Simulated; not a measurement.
Reactions of C$_{2}$H$_{6}$BFS, SMILES `FCCBS`.

Program: an electronic-structure code. Geometries: PBE0-D4/def2-TZVP. ΔE: electronic, gas phase. CBS: MP2 limit from def2 TZ/QZ plus the TZ coupled-cluster correction, frozen cores. This one scheme is used for every species. Functionals use def2-TZVPP. For Br outer-core shells are correlated without core-valence functions, which leaves a few kJ/mol of doubt a bond. Scalar relativity is left out up to krypton. Each species was taken in one conformer, which may not be the lowest.

```csv
reaction,CCSD(T)/CBS(def2) (eV)
`FCCBS` + CH₄ → `CBCCF` + H₂S,0.98
`FCCBS` + `CBN` → `CBNCF` + `CBS`,0.03
`FCCBS` + `CCC[SiH2]O` → `O[SiH2]CBS` + `CCCCF`,?
`FCCBS` + CH₄ → `CCCBS` + H–F,-0.35
`FCCBS` + `OCC=S` → `S=CBS` + `OCCCF`,?
`FCCBS` + H₂ → `BS` + `CCF`,-0.21
`FCCBS` → `[CH]F` + `CBS`,3.80
`FCCBS` + `CCBr` → `CC(Br)BS` + `CCF`,?
`FCCBS` → `CCB(F)S`,-2.15
`FCCBS` + `C[O][AlH2]` → `C[O][AlH][BH]S` + `CCF`,0.19
```

Task: Fill in the missing values. (Best estimate.)

Result: Computed: `FCCBS` + `CCC[SiH2]O` → `O[SiH2]CBS` + `CCCCF`: -0.32 eV; `FCCBS` + `OCC=S` → `S=CBS` + `OCCCF`: +0.14 eV; `FCCBS` + `CCBr` → `CC(Br)BS` + `CCF`: -0.07 eV.

Largest T1 diagnostic: 0.018, for `[CH]F`.

Wall-clock times of runs on species here: CCSD(T)/def2-TZVPP single point (24 runs), 0.1 s to 10 min each. They ran on 2 to 4 threads of various AMD EPYC, Arm Neoverse and Intel Xeon processors (where recorded), plus one NVIDIA H100 GPU for one of the runs. Some shared hosts and GPUs; development build.
